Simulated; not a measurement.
Ligand exchange: C3H9N + GaH2(SH) → C3H8S + GaH2(NH2)

Species: C3H9N (isopropylamine) `CC(C)N`, singlet; GaH2(SH), singlet; C3H8S (2-propanethiol) `CC(C)S`, singlet; GaH2(NH2), singlet. The partners trade NH2 for SH: C–NH2 and Ga–SH bonds give way to C–SH and Ga–NH2.

Shapes, held fixed at every level: PBE0-D4/def2-TZVP. Flexible molecules stand in one conformer, not always the lowest. Programs: an electronic-structure code. The zero-point and thermal change to 298 K, harmonic and unscaled (PBE0-D4/def2-TZVP), is -4.0 kJ/mol.

```json
{"level": "SPW92/def2-TZVPP", "kind": "LDA", "ΔH(298 K) (kJ/mol)": "+27.9", "less CCSD(T)/def2-TZVPP": "+2.3"}
{"level": "PBE0-D4/def2-TZVPP", "kind": "global hybrid", "ΔH(298 K) (kJ/mol)": "+31.9", "less CCSD(T)/def2-TZVPP": "+6.3"}
{"level": "r2SCAN0-D4/def2-TZVPP", "kind": "global hybrid", "ΔH(298 K) (kJ/mol)": "+31.8", "less CCSD(T)/def2-TZVPP": "+6.2"}
{"level": "wB97X-V/def2-TZVPP", "kind": "range-separated hybrid", "ΔH(298 K) (kJ/mol)": "+27.2", "less CCSD(T)/def2-TZVPP": "+1.6"}
{"level": "MP2/def2-SVP", "kind": "perturbation theory", "ΔH(298 K) (kJ/mol)": "+27.9", "less CCSD(T)/def2-TZVPP": "+2.3"}
{"level": "MP2/def2-TZVPP", "kind": "perturbation theory", "ΔH(298 K) (kJ/mol)": "+20.7", "less CCSD(T)/def2-TZVPP": "-4.9"}
{"level": "CCSD/def2-SVP", "kind": "coupled cluster or CI", "ΔH(298 K) (kJ/mol)": "+34.3", "less CCSD(T)/def2-TZVPP": "+8.7"}
{"level": "CCSD(T)/def2-TZVPP", "kind": "coupled cluster or CI", "ΔH(298 K) (kJ/mol)": "+25.6", "less CCSD(T)/def2-TZVPP": "0.0"}
```

The highest level, CCSD(T)/def2-TZVPP, gives ΔH(298 K) = +25.6 kJ/mol; the levels span +20.7 to +34.3. The column of differences is taken from that level and isn't an error. No measured value is set beside it here. Relativity is left out for Ga unless named. Correlated rows may include outer-core shells of Ga, which these sets cover unevenly.

Run times: 28 timed runs behind this (inputs of 5 to 13 atoms) needed 0.25 s to 1.7 min of wall time each (median 2.7 s), on 2 to 4 threads of AMD EPYC 9R45 or Arm Neoverse V2 (where recorded). Of these: CCSD(T)/def2-SVP single point (4 runs), 0.5 to 3.2 s each; r2SCAN0-D4/def2-TZVPP single point (4 runs), 0.7 to 3.2 s each; wB97X-V/def2-TZVPP single point (4 runs), 1 to 6 s each; PBE0-D4/def2-TZVP vibrational analysis (4 runs), 11 s to 1.7 min each. The times give a sense of scale, and aren't a controlled comparison. Some hosts were shared, and the program was a development build.
